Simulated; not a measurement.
Input:

Input:
```yaml
crystal:
  periodic: [false, false, false]
  atoms:
    - {symbol: Bi, position_ang: [-0.24924664, 0.00000000, -0.00000000]}
    - {symbol: F, position_ang: [1.14930395, 0.00000000, 1.58850821]}
    - {symbol: F, position_ang: [1.14930395, 0.00000000, -1.58850821]}
basis:
  gaussian:
    orbitals: def2-SVPD
total_charge: -1
magnetization: {spin_polarized: false}
correlation: {method: ccsd_t, electrons: outside_noble_gas}
output: {forces: true}
```

### Question
What final total energy does it print?

### Answer
-412.85887 Eh (CCSD(T)/def2-SVPD). The basis has 78 functions. The run takes roughly 21 core-seconds.
